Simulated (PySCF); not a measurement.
AlH6NO3, neutral, multiplicity 1. Atoms are numbered in the order given.

```xyz
11

Al     0.0000     0.0000     0.2489
O      0.8807     1.4867     0.5073
H      1.6120     1.4851     1.1432
O      0.8472    -1.5060     0.5073
H      0.4802    -2.1386     1.1432
O     -1.7279     0.0193     0.5073
H     -2.0922     0.6535     1.1432
N      0.0000     0.0000    -1.7792
H     -0.9675     0.0189    -2.1286
H      0.4674    -0.8473    -2.1286
H      0.5001     0.8284    -2.1286
```

Coordinates come from a PBE-D3(BJ)/def2-SVP optimisation. One conformer was computed; it need not be the lowest.

Method: PBE/def2-TZVP (PySCF).

Atomic charges (e):

```
atom    IAO  Mulliken  Löwdin
----  -----  --------  ------
Al1    1.21      0.45   -0.58
O2    -0.84     -0.57   -0.16
H3     0.35      0.30    0.17
O4    -0.84     -0.57   -0.16
H5     0.35      0.30    0.17
O6    -0.84     -0.57   -0.16
H7     0.35      0.30    0.17
N8    -0.64     -0.51   -0.04
H9     0.30      0.29    0.19
H10    0.30      0.29    0.19
H11    0.30      0.29    0.19
```
